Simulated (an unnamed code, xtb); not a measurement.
## Ranking isomers of CFSTe−

3 gas-phase structures of CFSTe−, found in a search over its isomers (lower ones may exist). Each was relaxed with GFN2-xTB:

A. `FC(=S)[Te-]`, a singlet
B. a singlet given by its coordinates
C. `F[C-]1S[Te]1`, a singlet

B (Å):

```xyz
4

C    -0.1714    0.6437   -1.3322
F    -0.0692   -0.1511    2.8422
S    -0.7070    0.6202   -2.8380
Te    0.1205    0.4372    0.5550
```

Close contacts (Å): C1–S3 1.60, C1–Te4 1.92, F2–Te4 2.37.

**Question.** Which do you expect lowest at r2SCAN-D4/def2-SVPD//GFN2-xTB, and how would the others follow?

**Answer.** Calculated order at r2SCAN-D4/def2-SVPD//GFN2-xTB: A (0.0), B (9.6), C (49.2) kcal/mol.

Energies above the lowest of each column, in kcal/mol; the last columns are at r2SCAN-D4/def2-SVPD geometries and were run for some of them only (a dash: not run or not comparable):

```
structure  GFN2-xTB  HF/STO-3G  r2SCAN-D4/def2-SVPD//GFN2-xTB  r2SCAN-D4/def2-SVPD  CCSD(T)/def2-SVPD + ΔMP2/def2-TZVPPD
        A       7.3        0.0                            0.0                  0.0                                   0.0
        B       0.0      153.8                            9.6                  8.7                                   8.7
        C      24.4       41.8                           49.2                    –                                     –
```

CCSD(T)/def2-SVPD + ΔMP2/def2-TZVPPD puts A lowest of those it was run on; GFN2-xTB picks B. Some further structures that were screened fall inside this span and aren't listed. Frequencies (r2SCAN-D4/def2-SVPD) were run for A, B alone. Large T1 diagnostics make some coupled-cluster values less sure. Atoms past krypton carry core potentials in the def2 sets, without spin–orbit terms. ΔMP2 is the change of the MP2 energy from the smaller to the larger basis.

Programs: unnamed code, xtb 6.7.1.

Wall times with 4 atoms in the input: unnamed code (14 runs), 2.9 s to 2.7 min each. They ran on one thread of Intel Xeon at 2.5 GHz (Skylake/Cascade Lake). The hosts were shared, so the times are rough. The unnamed code was a development build.
